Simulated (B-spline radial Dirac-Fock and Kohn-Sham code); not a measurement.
**Fe⁶⁺: photoemission with 333 eV photons**

System: the Fe⁶⁺ ion, configuration [Ar] 3d2.

Level of theory: a relativistic central-field model (Hartree-Slater potential of the initial state, Latter tail, multipole expansion of the photon field, Dirac-Fock thresholds); an atomic code on a B-spline grid. The asymmetry parameter β is from the dipole term alone. Kinetic energies are from the vacuum level. Open shells are spread statistically over j, without multiplet splitting.

```csv
subshell,electrons,binding (eV),kinetic (eV),σ (kb),β
M1 (3s),2,221.6,111.4,162,2.00
M2 (3p1/2),2,180.0,153.0,210,1.55
M3 (3p3/2),4,178.2,154.8,422,1.55
M4 (3d3/2),0.8,122.4,210.6,66.8,1.28
M5 (3d5/2),1.2,122.2,210.8,99.3,1.27
```

Branching ratios of the spin-orbit partners (statistical value in brackets): 3p 2.01 (2.00), 3d 1.49 (1.50).

Run: 2.5 s of CPU time on 1 thread of Neoverse-N1 (shared host), peak memory 0.40 GiB.

Values without a named source are computed, but for edge energies of neutral atoms, which are taken from tables.
